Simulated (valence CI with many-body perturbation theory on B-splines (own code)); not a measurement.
## Level structure of Cn⁸⁺

Level of theory: valence CI with perturbative core correlation (CI+MBPT): four valence electrons over a frozen Dirac-Fock core [Rn] 5f14, a basis of 9 s, 9 p, 10 d, 8 f, 5 g, 3 h, 1 i functions for each j, with the one-electron correlation potential Σ1, the two-electron term Σ2, the three-electron term Σ3, Breit, model QED; selected CI, second order for the rest, scaled by the run's own slope (own B-spline code, finite nucleus).

No measured levels were compared; by estimate terms of the open shell hold to 2 to 4 % of their energy, and close levels can change places; different configurations can be misplaced against each other by 1,000 to 8,000 cm⁻¹. Core correlation moves these levels by up to 15000 cm⁻¹, and in measured spectra 5 to 20 % of such shifts remained as error; rates that hang on mixing are uncertain with them. The start configuration was taken from a lighter ion of the sequence.

Levels 46 to 64 of 64, with energies above the lowest level, (6d3/2^4) J=0. "Leading %" is the weight of the configuration and term that name the level; weights of strongly mixed levels are sums over their largest components and can fall short. In the jj column 3d3/2^4 stands for four electrons in 3d with j = 3/2. Lifetimes count E1, E2, E3, M1 and M2 decay at the calculated energies, and are blank where another channel may lead or the interval is too uncertain; long ones can be off by a factor of two.

```tsv
No.	Configuration	Term	J	E (cm⁻¹)	Leading %	Lifetime	Leading jj	Second component
46	6d3 7s	5P	3	178630	63	146 μs	6d3/2^2 6d5/2 7s (71 %)	23 % 6d3 7s 3D
47	6d4	1S	0	187700	55	221 μs	6d5/2^4 (73 %)	33 % 6d4 3P
48	6d3 7s	3F	2	191140	36	118 μs	6d3/2^2 6d5/2 7s (84 %)	18 % 6d3 7s 3P
49	6d3 7s	5F	4	191300	41	138 μs	6d3/2 6d5/2^2 7s (80 %)	25 % 6d3 7s 3G
50	6d3 7s	5F	5	192750	50	167 μs	6d3/2 6d5/2^2 7s (87 %)	40 % 6d3 7s 3H
51	6d3 7s	3F	3	198330	44	110 μs	6d3/2 6d5/2^2 7s (88 %)	21 % 6d3 7s 3G
52	6d3 7s	3P	1	200170	48	130 μs	6d3/2 6d5/2^2 7s (92 %)	30 % 6d3 7s 5P
53	6d3 7s	3D	2	200680	36	117 μs	6d3/2 6d5/2^2 7s (92 %)	28 % 6d3 7s 5P
54	6d3 7s	3H	6	203880	99	157 μs	6d3/2 6d5/2^2 7s (99 %)	
55	6d3 7s	3F	4	204730	47	113 μs	6d3/2 6d5/2^2 7s (98 %)	33 % 6d3 7s 3H
56	6d3 7s	3F	3	205970	44	117 μs	6d3/2 6d5/2^2 7s (81 %)	25 % 6d3 7s 3D
57	6d3 7s	3P	1	209720	52	102 μs	6d3/2 6d5/2^2 7s (88 %)	36 % 6d3 7s 3D
58	6d3 7s	3D	3	211860	54	117 μs	6d3/2 6d5/2^2 7s (94 %)	39 % 6d3 7s 3F
59	6d3 7s	1H	5	212240	63	123 μs	6d3/2 6d5/2^2 7s (94 %)	31 % 6d3 7s 3H
60	6d3 7s	3P	0	213500	88	87.7 μs	6d3/2 6d5/2^2 7s (84 %)	7 % 6d4 3P
61	6d3 7s	3F	4	214290	76	118 μs	6d3/2 6d5/2^2 7s (95 %)	12 % 6d3 7s 1G
62	6d3 7s	3P	2	214360	33	96.9 μs	6d3/2 6d5/2^2 7s (86 %)	20 % 6d3 7s 3D
63	6d3 7s	1D	2	219490	30	109 μs	6d3/2 6d5/2^2 7s (86 %)	24 % 6d3 7s 3F
64	6d3 7s	1F	3	222680	68	108 μs	6d3/2 6d5/2^2 7s (86 %)	10 % 6d3 7s 3F
```

Time and hardware: the run behind this took 5.7 min (wall time) on one thread of Intel Xeon at 2.3 GHz. The host was shared, so the time is rough.
